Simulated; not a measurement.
Program: an electronic-structure code. Geometries: PBE0-D4/def2-TZVP. ΔE: electronic, gas phase. CCSD(T)/CBS adds triple-zeta CCSD(T) − MP2 to the extrapolated MP2 energy (def2 sets, frozen cores). This one scheme is used for every species. DFT in def2-TZVPP. Scalar relativity is left out up to krypton. One conformer a species, not always the lowest.

Consider the hydrogenolysis of a Zn–C bond: `[CH3][Zn][CH2]O` + H₂ → `O[CH2][ZnH]` + CH₄.

`[CH3][Zn][CH2]O`:

Cartesian coordinates in Å:
```
C -1.697 -1.286 0.607
Zn -0.181 -0.113 0.282
C 1.374 1.042 -0.103
O 1.893 0.874 -1.430
H -2.002 -1.800 -0.308
H -2.557 -0.723 0.979
H -1.448 -2.048 1.351
H 2.190 0.750 0.564
H 1.187 2.104 0.110
H 1.240 1.200 -2.052
```

H₂:

Cartesian coordinates in Å:
```
H 0.214 -0.074 -0.296
H -0.214 0.074 0.296
```

`O[CH2][ZnH]`:

Cartesian coordinates in Å:
```
O 1.334 -0.575 0.401
C 0.185 -0.402 -0.437
Zn -0.963 1.100 0.136
H 1.040 -0.899 1.254
H -0.362 -1.347 -0.553
H 0.581 -0.170 -1.430
H -1.814 2.294 0.628
```

CH₄:

Cartesian coordinates in Å:
```
C 0.000 0.000 0.000
H 1.043 -0.308 -0.075
H -0.590 -0.813 0.422
H -0.378 0.246 -0.992
H -0.075 0.875 0.645
```

(1) Is it downhill or uphill in electronic energy at CCSD(T)/CBS, and by how much? (Estimate.)

(2) What do these levels give: PBE-D4, PBE0-D4, ωB97X-V, PBE, r2SCAN, MP2/def2-TZVPP, CCSD/def2-TZVPP, CCSD(T)/def2-TZVPP, MP2/def2-QZVPP, HF/CBS(def2), MP2/CBS(def2), CCSD/CBS(def2)? (Best estimate.)

Largest T1 diagnostic among the species: 0.014.

Answers

(1) Computed: Downhill: ΔE = -0.37 eV.

(2) Computed: PBE-D4 -0.38, PBE0-D4 -0.43, ωB97X-V -0.44, PBE -0.40, r2SCAN -0.41, MP2/def2-TZVPP -0.32, CCSD/def2-TZVPP -0.46, CCSD(T)/def2-TZVPP -0.41, MP2/def2-QZVPP -0.29, HF/CBS(def2) -0.70, MP2/CBS(def2) -0.28, CCSD/CBS(def2) -0.42 eV.

The D4 term adds +0.04 eV with B3LYP and +0.02 eV with PBE0; it sums over pairs of atoms, weighted by their polarisabilities, and B3LYP, whose exchange is more repulsive, gets the larger term. In def2-TZVPP, CCSD(T) changes the Hartree–Fock value by +0.30 eV (the triples alone add +0.05 eV) and MP2 by +0.39 eV.

B3LYP here is the variant with VWN-RPA as its local correlation; programs differ in this.

Wall times of runs on species here (2 to 10 atoms): CCSD(T)/def2-TZVPP single point (2 runs), 0.1 to 0.55 s each on 2 threads; PBE-D4/def2-TZVPP single point (4 runs), 0.1 to 2.6 s each on 2 to 4 threads; PBE0-D4/def2-TZVPP single point (4 runs), 0.05 to 3 s each on 2 to 4 threads; CCSD(T)/def2-QZVPP single point (2 runs), 0.15 to 4.8 s each on 2 threads; wB97X-V/def2-TZVPP single point (4 runs), 0.15 to 8.5 s each on 2 to 4 threads; PBE0-D4/def2-TZVP relaxation (4 runs), 0.15 to 22 s each on 2 to 4 threads. The processor was Arm Neoverse V1 (where recorded). Some hosts were shared, and the program was a development build.
